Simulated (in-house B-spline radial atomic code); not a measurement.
## Ionising neutral meitnerium with different functionals

Computed with an all-electron radial atomic-structure program (B-spline basis): four-component Dirac-Coulomb Hamiltonian, Fermi nucleus of rms radius 6.01962 fm, spin-restricted, spherical fractional occupations for the functionals, and exact exchange of hybrids averaged over the configuration. The ionisation energy is the difference of two self-consistent energies, [Rn] 5f14 6d7 7s2 → [Rn] 5f14 6d6 7s2, without Breit or QED terms; ε is the level of the shell that loses the electron (mean over j). The electron is taken from both j subshells in proportion to 2j + 1, so the result is a j average, not the step between ground levels.

```
   method                    rung  ΔSCF (eV)  -ε(6d) (eV)
CAM-B3LYP  range-separated hybrid          ?            ?
    wB97X  range-separated hybrid      10.03         9.52
  LC-wPBE  range-separated hybrid      10.07         9.82
    HSE06  range-separated hybrid          ?            ?
```

Q: What does CAM-B3LYP give?

A: ΔSCF 10.26 eV, and -ε(6d) = 8.62 eV.

Q: What does HSE06 give?

A: ΔSCF 10.35 eV, and -ε(6d) = 6.89 eV.

Q: Among the functionals, which spreads more, the ΔSCF values or the orbital energies?

A: The orbital energies: ΔSCF values span about 0.32 eV and the orbital energies 2.94 eV; here energy differences depend much less on the functional than eigenvalues do.

Timing: 4 timed runs behind this needed 8.5 to 14 s of wall time each, on one thread (processor not recorded).
